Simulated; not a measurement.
Results of a calculation; reference values are marked as such.
Rh4+, configuration [Kr] 4d5 (the NIST ground configuration).

Code: a radial shooting solver on a logarithmic mesh with Libxc functionals. Model: Dirac Kohn-Sham, LDA (Slater exchange, Perdew-Wang correlation), spin-unpolarised, spherical densities, finite nucleus; open shells fill j = l - 1/2 first; Fermi nuclear charge, rms radius 4.4945 fm.

Energy parts (eV):
total: -129972.931
kinetic: 135469.682
electron-nucleus: -312599.975
Hartree: 50759.070
exchange-correlation: -3601.708

Orbitals (lengths in bohr, moments of r in powers of bohr):
\begin{tabular}{lrrrrr}
orbital & occ. & eigenvalue (eV) & <1/r> & <r^4> & small-component weight \\ \hline
1s1/2 & 2 & -23049.82 & 47.00 & 5.385e-06 & 2.70e-02 \\
2s1/2 & 2 & -3388.560 & 10.78 & 0.0009712 & 5.61e-03 \\
2p1/2 & 2 & -3143.470 & 10.76 & 0.0006363 & 5.63e-03 \\
2p3/2 & 4 & -2999.091 & 10.17 & 0.0007246 & 5.42e-03 \\
3s1/2 & 2 & -649.4678 & 3.738 & 0.04727 & 1.55e-03 \\
3p1/2 & 2 & -553.4535 & 3.645 & 0.04746 & 1.50e-03 \\
3p3/2 & 4 & -528.5840 & 3.501 & 0.05275 & 1.44e-03 \\
3d3/2 & 4 & -357.9452 & 3.331 & 0.04997 & 1.33e-03 \\
3d5/2 & 6 & -353.0321 & 3.294 & 0.05168 & 1.31e-03 \\
4s1/2 & 2 & -134.8582 & 1.432 & 1.658 & 3.93e-04 \\
4p1/2 & 2 & -105.0490 & 1.320 & 2.285 & 3.44e-04 \\
4p3/2 & 4 & -100.8787 & 1.277 & 2.536 & 3.29e-04 \\
4d3/2 & 4 & -55.0066 & 1.014 & 6.659 & 2.19e-04 \\
4d5/2 & 1 & -54.4645 & 1.004 & 6.876 & 2.16e-04 \\
\end{tabular}

The highest occupied level is 4d5/2 at -54.464 eV. Summed over all electrons, <r^2> = 22.84 bohr^2, which gives a Langevin (diamagnetic) susceptibility term of -18.1 x 10^-6 cm^3/mol. For comparison, the ionisation energy in NIST's Atomic Spectra Database is 63 eV (theoretical). In exact Kohn-Sham theory the highest level is minus the ionisation energy, but local and semilocal functionals leave it too shallow, through self-interaction and a potential that decays too fast; potentials with the right tail come closer. The electron density at the nucleus is 1.205e+05 e/bohr^3. The density falls to 0.001 e/bohr^3 at r = 2.97 bohr.

Beside tabulated values, note that spin-unpolarised runs miss the spin-polarisation part of the exchange energy of open shells.

Timing: the calculation behind this took 0.1 s (wall time) on one thread (processor not recorded).
